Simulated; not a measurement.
A nudged elastic band was laid between two geometries of C4H12OSi (18 atoms, charge 0, multiplicity 1).

The calculation used RKS revPBE-D4/STO-3G.

```yaml
movable_images: 9
climbing_image: yes
spring: 5.0 eV/Å²
optimiser: quadratic models (default)
start_path: through a guess of the saddle point
force_threshold: 0.05 eV/Å
iteration_limit: 32
end_points: relaxed
```

Image 0:

```xyz
18
Properties=species:S:1:pos:R:3
C 1.043 -2.346 -1.027
C 1.091 -0.866 -0.538
O 0.041 -0.124 -1.279
C 0.119 1.299 -0.843
Si -0.411 1.664 0.966
C -1.899 0.605 1.425
H 1.238 -2.399 -2.116
H 1.810 -2.946 -0.499
H 0.046 -2.786 -0.826
H 2.111 -0.432 -0.725
H 0.921 -0.830 0.573
H 1.142 1.718 -1.031
H -0.576 1.833 -1.534
H -0.754 3.079 1.059
H 0.686 1.409 1.893
H -2.210 0.771 2.472
H -1.670 -0.469 1.306
H -2.764 0.833 0.776
```

Image 10:

```xyz
18
Properties=species:S:1:pos:R:3
C 0.916 -2.306 -1.470
C 0.676 -1.065 -0.557
O 0.701 0.134 -1.428
C 0.556 1.323 -0.544
Si -1.130 1.540 0.355
C -1.087 0.858 2.113
H 1.898 -2.228 -1.977
H 0.902 -3.233 -0.863
H 0.125 -2.375 -2.242
H 1.468 -1.014 0.239
H -0.312 -1.172 -0.029
H 1.386 1.358 0.211
H 0.712 2.191 -1.227
H -2.185 0.884 -0.408
H -1.428 2.968 0.412
H -2.026 1.086 2.650
H -0.257 1.302 2.692
H -0.953 -0.238 2.124
```

(1) Which bonds break or form, and what moves?

(2) Give the energies along the band, and the barrier.

(3) What is the geometry of the highest image?

(4) What are the harmonic wavenumbers there?

## Answers

(1) No bond is made or broken. The dihedral H13–C4–Si5–C6 goes from 78 to -146°.

(2) The forces met the threshold. The highest image is number 4 of 0 to 10, 7.0 kJ/mol above the first end and 5.4 kJ/mol above the last; the last end lies 1.6 kJ/mol above the first. A vibrational analysis at the climbing image gives one clearly imaginary mode, 51i cm⁻¹: a first-order saddle point. Limits of this set-up: minimal basis.

```csv
image,path coordinate (Å),energy (kJ/mol),dihedral H13–C4–Si5–C6 (°)
0,0.00,0.0,78
1,0.94,1.0,90
2,1.88,3.3,105
3,2.82,5.8,123
4,3.77,7.0,142
5,4.54,6.8,157
6,5.31,5.9,171
7,6.08,4.7,-178
8,6.85,3.3,-166
9,7.62,2.2,-156
10,8.39,1.6,-146
```

(3) 
```xyz
18
Properties=species:S:1:pos:R:3
C 0.699 -2.319 -1.200
C 0.968 -0.933 -0.539
O 0.231 0.081 -1.333
C 0.465 1.406 -0.688
Si -0.720 1.871 0.758
C -1.460 0.370 1.627
H 1.036 -2.314 -2.255
H 1.246 -3.113 -0.655
H -0.383 -2.554 -1.177
H 2.072 -0.718 -0.534
H 0.637 -0.955 0.533
H 1.531 1.510 -0.364
H 0.312 2.150 -1.507
H -1.809 2.680 0.221
H 0.010 2.685 1.726
H -2.298 0.675 2.281
H -0.720 -0.152 2.259
H -1.855 -0.359 0.897
```

(4) 51i, 60, 121, 165, 202, 211, 286, 324, 492, 543, 686, 723, 779, 852, 866, 894, 971, 1012, 1018, 1057, 1089, 1131, 1180, 1189, 1325, 1329, 1384, 1453, 1478, 1525, 1608, 1633, 1633, 1652, 1661, 1662, 2573, 2615, 3137, 3157, 3234, 3235, 3238, 3282, 3398, 3405, 3406, 3410 cm⁻¹.

Run time: 4.9 min on 1 thread of Arm Neoverse V1, on a shared host, peak memory 0.11 GiB.
